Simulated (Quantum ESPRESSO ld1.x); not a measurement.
Problem. These are the eigenvalues of the occupied orbitals of an atom or ion with whole-number occupations (eV). Method: scalar-relativistic Kohn-Sham, PBE, spin-unpolarised, spherical densities, point nucleus; computed with ld1.x of Quantum ESPRESSO 7.5.

1s: -98684.7
2s: -17995.7
2p: -15257.1
3s: -4437.31
3p: -3663.29
3d: -2923.65
4s: -1081.92
4p: -828.611
4d: -550.899
4f: -248.229
5s: -233.024
5p: -159.102
5d: -77.3716
6s: -50.9513
6p: -34.5802

Which element is it, and in what charge state? The configuration may be excited.

Solution. Z = 86, radon, charge +3: Rn3+ in [Hg] 6p3. The list shows which subshells hold electrons but not how many an open one holds; the 1s level, -3626.6 hartree, gives Z - s = 85.2 by -(Z - s)^2/2, which with screening and relativity narrows Z to a few neighbours, and the depths of the outer levels then fix element, charge and occupations together.

The calculation behind this needed 1.6 s of wall time on one thread (processor not recorded).
